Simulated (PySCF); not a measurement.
The aim was a calculation of CaCl (SMILES [Cl][Ca]), doublet, geometry from GFN2-xTB (such geometries of metal compounds can be far from the true shape) (the spin is typed, not shown lowest) with M062X/6-31G (PySCF).

Input for PySCF:
```python
from pyscf import gto, scf, dft

mol = gto.M(
    atom='''
Ca   -0.00000000   -0.00000000   -1.08674836
Cl    0.00000000    0.00000000    1.27852748
''',
    basis='6-31g',
    spin=1,
    verbose=4,
)

mf = dft.UKS(mol)
mf.XC = 'm062x'
mf.kernel()
```

It wrote (shortened):

```
PySCF version 2.14.0

[INPUT] verbose = 4
[INPUT] num. atoms = 2
[INPUT] num. electrons = 37
[INPUT] charge = 0
[INPUT] spin (= nelec alpha-beta = 2S) = 1
[INPUT] symmetry False subgroup None
[INPUT] Mole.unit = angstrom
[INPUT] Symbol           X                Y                Z      unit          X                Y                Z       unit  Magmom
[INPUT]  1 Ca     0.000000000000   0.000000000000  -1.086748360000 AA    0.000000000000   0.000000000000  -2.053656766720 Bohr   0.0
[INPUT]  2 Cl     0.000000000000   0.000000000000   1.278527480000 AA    0.000000000000   0.000000000000   2.416066779930 Bohr   0.0

nuclear repulsion = 76.0673443114356
number of shells = 16
number of NR pGTOs = 116
number of NR cGTOs = 30
basis = 6-31g
ecp = {}

******** <class 'pyscf.dft.uks.UKS'> ********
method = UKS
initial guess = minao
damping factor = 0
level_shift factor = 0
DIIS = <class 'pyscf.scf.diis.CDIIS'>
diis_start_cycle = 1
diis_space = 8
diis_damp = 0
SCF conv_tol = 1e-09
SCF conv_tol_grad = None
SCF max_cycles = 50
direct_scf = True
direct_scf_tol = 1e-13
number electrons alpha = 19  beta = 18
XC library pyscf.dft.libxc version 7.1.2
    S. Lehtola, C. Steigemann, M. J. T. Oliveira, and M. A. L. Marques,  SoftwareX 7, 1–5 (2018)
XC functionals = LDA,VWN
    P. A. M. Dirac,  Math. Proc. Cambridge Philos. Soc. 26, 376 (1930)
    F. Bloch,  Z. Phys. 57, 545 (1929)
    S. H. Vosko, L. Wilk, and M. Nusair,  Can. J. Phys. 58, 1200 (1980)
radial grids:
    Treutler-Ahlrichs [JCP 102, 346 (1995); DOI:10.1063/1.469408] (M4) radial grids

becke partition: Becke, JCP 88, 2547 (1988); DOI:10.1063/1.454033
pruning grids: <function nwchem_prune>
grids dens level: 3
symmetrized grids: False
atomic radii adjust function: <function treutler_atomic_radii_adjust>
small_rho_cutoff = 0
<class 'pyscf.dft.uks.UKS'> does not have attributes  XC
Set gradient conv threshold to 3.16228e-05
tot grids = 39304
init E= -1134.44214657422

cycle= 1 E= -1134.34078761819  delta_E= 0.101  |g|= 0.259  |ddm|= 0.988
cycle= 2 E= -1133.75144479547  delta_E= 0.589  |g|= 0.889  |ddm|= 1.63
cycle= 3 E= -1134.39936546458  delta_E= -0.648  |g|= 0.0342  |ddm|= 1.22
cycle= 4 E= -1134.4000123627  delta_E= -0.000647  |g|= 0.0124  |ddm|= 0.119
cycle= 5 E= -1134.40020513544  delta_E= -0.000193  |g|= 0.000457  |ddm|= 0.0355
cycle= 6 E= -1134.40020529953  delta_E= -1.64e-07  |g|= 4.3e-05  |ddm|= 0.00143
cycle= 7 E= -1134.40020530117  delta_E= -1.64e-09  |g|= 5.24e-06  |ddm|= 0.000132
cycle= 8 E= -1134.4002053012  delta_E= -3e-11  |g|= 4.82e-07  |ddm|= 1.41e-05
Extra cycle  E= -1134.4002053012  delta_E= -4.55e-13  |g|= 6.67e-07  |ddm|= 2.28e-06
converged SCF energy = -1134.4002053012  <S^2> = 0.75055024  2S+1 = 2.0005502
```

Question: Find the mistake and give the fix.

Answer: The functional was set on a name that is no attribute, so the default LDA ran. The run ends without an error, but with the wrong result: -1134.40021 Eh against -1137.71271 Eh for the correct input (3.31 Eh). Signs: functional in use LDA,VWN in place of m062x. Mend: mf.xc.
```diff
 mf = dft.UKS(mol)
-mf.XC = 'm062x'
+mf.xc = 'm062x'
 mf.kernel()
```
